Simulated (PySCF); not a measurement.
## How the electrostatic solvation energy scales with the dielectric constant

System: C$_{2}$H$_{6}$BFO (boron bonded to F, OH and ethyl; SMILES CCB(O)F), singlet, geometry from GFN2-xTB. Level: PBE/6-31G (PySCF). Sums are taken with unrounded values, so a last digit can differ.

IEF-PCM at a fixed geometry gives E(solvent) - E(gas) = -6.12 kcal/mol in 2-propanol (ε = 19.264). Other solvents: dichloromethane (ε = 8.93), tetrahydrofuran (ε = 7.4257), chloroform (ε = 4.7113), toluene (ε = 2.3741).

Q: Estimate the other solvents by scaling with f(ε) = (ε - 1)/(2ε + 1) (Onsager, for a dipole).

A: f = 0.4621 for 2-propanol; each estimate is -6.12 × f(ε)/0.4621.
| solvent | f(ε) | estimate (kcal/mol) | IEF-PCM run (kcal/mol) |
|---|---|---|---|
| dichloromethane | 0.4205 | -5.57 | -5.50 |
| tetrahydrofuran | 0.4054 | -5.37 | -5.28 |
| chloroform | 0.3561 | -4.72 | -4.58 |
| toluene | 0.2390 | -3.17 | -2.98 |
The scaling leaves out higher multipoles, the cavity's shape and the solute's polarisation. Cavity and dispersion terms are in neither column.
